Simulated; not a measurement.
Input (PBE0/def2-SVP):

Input:
```yaml
crystal:
  periodic: [false, false, false]
  atoms:
    - {symbol: C, position_ang: [-0.24049525, -1.26527185, -0.93598686]}
    - {symbol: C, position_ang: [-0.32558548, -0.13800598, 0.09062058]}
    - {symbol: C, position_ang: [-1.10158784, 1.06049551, -0.45368377]}
    - {symbol: C, position_ang: [-0.94841294, -0.63343750, 1.38921475]}
    - {symbol: O, position_ang: [1.01256971, 0.27151758, 0.48437921]}
    - {symbol: C, position_ang: [1.86490379, 0.72359812, -0.46214024]}
    - {symbol: H, position_ang: [0.34538318, -2.09449479, -0.53842395]}
    - {symbol: H, position_ang: [-1.24112207, -1.62884634, -1.17441954]}
    - {symbol: H, position_ang: [0.22895101, -0.92672754, -1.85938270]}
    - {symbol: H, position_ang: [-0.68731876, 1.42084555, -1.39512641]}
    - {symbol: H, position_ang: [-2.13920228, 0.77729694, -0.63538874]}
    - {symbol: H, position_ang: [-1.08713982, 1.87870172, 0.26710636]}
    - {symbol: H, position_ang: [-1.96829789, -0.97822431, 1.21502434]}
    - {symbol: H, position_ang: [-0.97244018, 0.16794603, 2.12823614]}
    - {symbol: H, position_ang: [-0.36504793, -1.45950029, 1.79644062]}
    - {symbol: H, position_ang: [1.47764400, 1.14034488, -1.38231647]}
    - {symbol: H, position_ang: [2.81509927, 1.04624768, -0.06493010]}
basis:
  gaussian:
    orbitals: def2-SVP
hamiltonian:
  xc: {name: PBE0}
magnetization: {spin_polarized: true, initial_magnetization: 1}
```

Output:

```
Functional definition: PBE0
integrals: 0.09 GiB planned
1571 factors; their error is unknown
0.21 GiB of the device are held for the grids
0.82 GiB of device memory are held for the factors and their scratch space
mean field: 0.72 GiB planned
mean field evaluation 1: about -7387.4401 eV, gradient 4.1e1 eV
mean field evaluation 2: about -7387.0384 eV, gradient 4.2e1 eV
mean field evaluation 4: about -7395.7917 eV, gradient 1.9e0 eV
mean field evaluation 8: about -7395.8007 eV, gradient 6.1e-2 eV
mean field evaluation 16: about -7395.7848 eV, gradient 2.1e-4 eV
mean field -7395.78483017 eV, -271.7900794656 hartree, gradient 3.8e-5 eV, S^2 0.753710; 0 other end points of the search recorded, 0 dependent functions left out
reference -7395.78485882 eV, -271.7900805186 hartree; 25, 24 occupied and 114, 115 virtual orbitals, 1571 factors
Total energy: -7395.78485882 eV, -271.7900805186 hartree
```

It need not be the lowest isomer of its formula.
